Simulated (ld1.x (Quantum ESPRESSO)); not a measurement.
Which change was made? (Np, TM)

| Quantity | Value |
| --- | --- |
| Element | Np |
| Generator | ld1.x (Quantum ESPRESSO) 7.5 |
| Type | norm-conserving Troullier–Martins (Kleinman–Bylander form) |
| Functional | LDA (PZ) |
| Relativity | scalar-relativistic |
| Frozen core | [Rn] |
| Valence charge | 7 |
| Reference configuration | 5f4 6d1 7s1.75 7p0.25 |
| Partial waves | 7p (bound): rc 4.20 bohr; 6d (bound): rc 3.00 bohr; 5f (bound): rc 1.25 bohr; 7s (bound): rc 2.45 bohr |
| Local potential | the s channel |
| Core correction | none |

Cutoffs, loose and tight: the cutoffs (Ry, on a coarse ladder) from which the occupation-weighted sum of valence levels, in a spherical-Bessel basis at the reference potential, stays within 10 and 1 mRy of its value at 400 Ry. They do not see the model core or the augmentation charge, which bear on the density cutoff. Test errors are all-electron minus pseudo excitation energies from the reference, over the configurations 5f4 6d1 7s2 7p0; 5f4 6d1 7s1 7p0; 5f4 6d1 7s0 7p0; 5f4 6d1 7s0 7p2; 5f4 6d0 7s2 7p1; 5f4 6d1 7s0 7p1; 5f3 6d2 7s1 7p0 (two spin-polarised tests are not counted in the largest error); variants that change the core or the reference have their own tests. The largest error is taken over the tests solved by every variant that gives reliable tests at all, those not shown here included: 5f4 6d1 7s0 7p0; 5f4 6d1 7s0 7p1; 5f4 6d1 7s0 7p2; 5f4 6d1 7s1 7p0; 5f4 6d1 7s2 7p0.

The base gives: outcome: generated; cutoff, loose: 140 Ry; cutoff, tight: 160 Ry; bound ghosts: none; largest test error (meV): +97.

(1) After one change the result is: outcome: generated; cutoff, loose: 140 Ry; cutoff, tight: 160 Ry; bound ghosts: p; largest test error (meV): +94. Which change was it?
A. wave 5f (bound): rc 1.25 bohr becomes 5f (bound): rc 1.74 bohr
B. wave 7s (bound): rc 2.45 bohr becomes 7s (bound): rc 2.16 bohr
C. wave 7p (bound): rc 4.20 bohr becomes 7p (bound): rc 3.42 bohr
D. functional PBE

Results:

(1) C. The others give: wave 5f (bound): rc 1.25 bohr becomes 5f (bound): rc 1.74 bohr → outcome: generated; cutoff, loose: 100 Ry; cutoff, tight: 110 Ry; bound ghosts: none; largest test error (meV): +100 | wave 7s (bound): rc 2.45 bohr becomes 7s (bound): rc 2.16 bohr → outcome: generated; cutoff, loose: 140 Ry; cutoff, tight: 160 Ry; bound ghosts: s (extra level of the local part); largest test error (meV): +139 | functional PBE → outcome: failed: run_pseudo: Errors in PS-KS equation.

Cost: 5 timed runs behind this (1 unconverged or failed) lasted 0.48 to 3.6 s of wall time each (median 2.4 s), on one thread (processor not recorded).
